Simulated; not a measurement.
Compare A (`C[SiH](S)[AlH][OH]`) with its isomer B (`C[Si](O)([AlH2])S`).

Calculated with an electronic-structure code (gas phase, PBE0-D4/def2-TZVP geometries, no zero-point term in ΔE). CCSD(T)/CBS adds triple-zeta CCSD(T) − MP2 to the extrapolated MP2 energy (def2 sets, frozen cores). DFT in def2-TZVPP. B3LYP here is the variant with VWN-RPA as its local correlation; programs differ in this. One conformer a species, not always the lowest. Close contacts that the SMILES don't draw, and that count in the energies: S···Al 2.50 Å in `C[Si](O)([AlH2])S`; Al···S 2.63 Å in `C[SiH](S)[AlH][OH]`.

Task: Which isomer does CCSD(T)/CBS put lower? Give the gap. (Estimate.)

Result: Computed: A, by 7.2 kcal/mol.

Task: Give E(B) − E(A) in kcal/mol with PBE-D4, B3LYP, B2PLYP, B3LYP-D4, PBE0-D4, ωB97M-V, HF/def2-TZVPP. (An estimate is asked.)

Result: the program gave: PBE-D4 5.9, B3LYP 7.2, B2PLYP 7.4, B3LYP-D4 6.5, PBE0-D4 6.1, ωB97M-V 6.1, HF/def2-TZVPP 7.2. None reverses the order clearly.

Largest T1 diagnostic: 0.012.

Wall-clock times of runs on species here (12 atoms): PBE-D4/def2-TZVPP single point (2 runs), 3.3 to 3.4 s each; CCSD(T)/def2-TZVPP single point (2 runs), 3.7 to 3.9 min each. They ran on 4 threads of Arm Neoverse V2 (where recorded). Some hosts were shared with other jobs. The program was a development build.
